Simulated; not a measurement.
Series SnH3X: binding per atom (eV) at several levels, gas phase, relaxed structures. Core potentials for I, Sn in the def2 sets, no spin–orbit coupling. Binding counts from free atoms in the multiplicity of their measured ground term, without zero-point energy. A dash marks a value that wasn't run or was left out as unsound. The structures are stationary points that may keep the symmetry of their start.

```
            species    state             geometry  PBE-D4/def2-SVP  PBE-D4/def2-TZVP  r2SCAN-D4/def2-TZVP  PBE0-D4/def2-SVP  PBE0-D4/def2-TZVP
      SnIH3 (SnH3I)  singlet     PBE-D4/def2-TZVP             2.14              2.16                 2.19              2.13               2.16
      SnFH3 (SnH3F)  singlet   B3LYP-D4/def2-TZVP             2.54              2.58                 2.58              2.48               2.53
    SnClH3 (SnH3Cl)  singlet    PBE0-D4/def2-TZVP             2.32              2.35                 2.38              2.31               2.34
    SnBrH3 (SnH3Br)  singlet  r2SCAN-D4/def2-TZVP             2.24              2.26                 2.30              2.23               2.26
  Sn(CN)H3 (CH3NSn)  singlet     PBE-D4/def2-TZVP             3.43              3.44                 3.33              3.32               3.33
   Sn(SH)H3 (SnH4S)  singlet     PBE-D4/def2-TZVP             2.43              2.45                 2.47              2.41               2.44
   Sn(OH)H3 (SnOH4)  singlet    PBE0-D4/def2-TZVP             2.69              2.73                 2.73              2.63               2.68
 Sn(CCH)H3 (C2H4Sn)  singlet    PBE0-D4/def2-TZVP             3.47              3.48                 3.42              3.41               3.42
  Sn(NH2)H3 (SnNH5)  singlet  r2SCAN-D4/def2-TZVP             2.69              2.72                 2.70              2.65               2.68
Sn(NCS)H3 (CH3NSSn)  singlet     PBE0-D4/def2-SVP             3.48              3.48                 3.37              3.35               3.36
Sn(NCO)H3 (CH3NOSn)  singlet   r2SCAN-D4/def2-SVP             3.84              3.82                 3.68              3.68               3.67
Sn(CF3)H3 (CH3F3Sn)  singlet     PBE0-D4/def2-SVP             3.39              3.33                 3.24              3.25               3.21
Sn(SiH3)H3 (SiSnH6)  singlet     PBE-D4/def2-TZVP             2.51              2.53                 2.57              2.52               2.54
     SnMeH3 (CH6Sn)  singlet     PBE-D4/def2-TZVP             3.01              3.02                 3.03              3.00               3.01
```

(1) Estimate the column for LDA (SPW92)/def2-TZVP.

(1) SnIH3 (SnH3I) 2.48; SnFH3 (SnH3F) 2.96; SnClH3 (SnH3Cl) 2.68; SnBrH3 (SnH3Br) 2.59; Sn(CN)H3 (CH3NSn) 3.87; Sn(CCH)H3 (C2H4Sn) 3.91; Sn(NH2)H3 (SnNH5) 3.10; Sn(NCS)H3 (CH3NSSn) 3.97; Sn(NCO)H3 (CH3NOSn) 4.35; Sn(SiH3)H3 (SiSnH6) 2.85.

Time and hardware: 170 timed runs behind this (inputs of 5 to 8 atoms) took 0.25 s to 3.3 min of wall time each (median 2.3 s), on 2 to 4 threads of various AMD EPYC, Arm Neoverse and Intel Xeon processors. For example: PBE-D4/def2-SVP single point (14 runs, 5 to 8 atoms), 0.25 to 3.5 s each on 2 to 4 threads; PBE-D4/def2-TZVP single point (34 runs, 5 to 8 atoms), 0.4 to 14 s each on 2 to 4 threads; B3LYP-D4/def2-TZVP relaxation (5 atoms), 3.3 s on 4 threads; r2SCAN-D4/def2-TZVP single point (42 runs, 5 to 8 atoms), 1 to 53 s each on 2 to 4 threads; r2SCAN-D4/def2-TZVP relaxation (2 runs, 5 to 7 atoms), 4.3 to 24 s each on 4 threads; r2SCAN-D4/def2-SVP relaxation (7 atoms), 32 s on 2 threads. Launch command of the longest: `dft run in.yaml --threads 4 --pin off --events-out ev --progress --plain --max-ram 3916MiB`. Each time covers all that its run computed. The hosts were shared, and the program was a development build.
